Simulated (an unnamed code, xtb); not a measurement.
One start, two levels: C2H8GaN (intended: SMILES C[NH][GaH][CH3]), all coordinates scaled by 1.40.

```xyz
12

C     -0.1205    -2.4065     1.9084
N     -0.5548    -1.1672     0.4191
Ga     0.3114     1.1305     0.2530
C     -0.1204     2.5688    -2.1723
H     -0.2141    -3.8693     1.3475
H      1.1938    -2.1614     2.6579
H     -1.2421    -2.3699     3.0217
H     -1.2024    -1.8129    -0.7208
H      2.5216     1.5793     0.9169
H      0.1020     4.0767    -1.8145
H      0.9180     2.0822    -3.2015
H     -1.5924     2.3499    -2.6154
```
Charge 0, spin multiplicity 1.

With GFN2-xTB in xtb the first stationary point (minimum) lies 381.3 kcal/mol below the start; the intended bonds are there; point group C1.

Question: What does B3LYP (VWN5)/def2-TZVP, restricted (unnamed code) give from the same start?

Answer: The same connectivity: the first stationary point (minimum) lies 450.9 kcal/mol below the start; the intended bonds are there; point group Cs.
Distances (Å): C1–N2 1.453, C1–H5 1.097, C1–H6 1.092, C1–H7 1.097, N2–Ga3 1.833, N2–H8 1.010, Ga3–C4 1.978, Ga3–H9 1.569, C4–H10 1.092, C4–H11 1.092, C4–H12 1.091; angles (°): N2–C1–H5 112.3, N2–C1–H6 109.7, N2–C1–H7 112.4, H5–C1–H6 107.3, H5–C1–H7 107.5, H6–C1–H7 107.3, C1–N2–Ga3 128.3, C1–N2–H8 112.7, Ga3–N2–H8 119.0, N2–Ga3–C4 118.1, N2–Ga3–H9 114.8, C4–Ga3–H9 127.1, Ga3–C4–H10 110.4, Ga3–C4–H11 110.3 (the first ones only).  Bonds are judged by distance (1.2 times the sum of covalent radii, 1.32 for bridging hydrogen, 1.5 where pieces are held stiffly; atoms across a flat four-ring of two O, N, S or halogen bridges, and doubly bridged s-block atoms, are not joined).
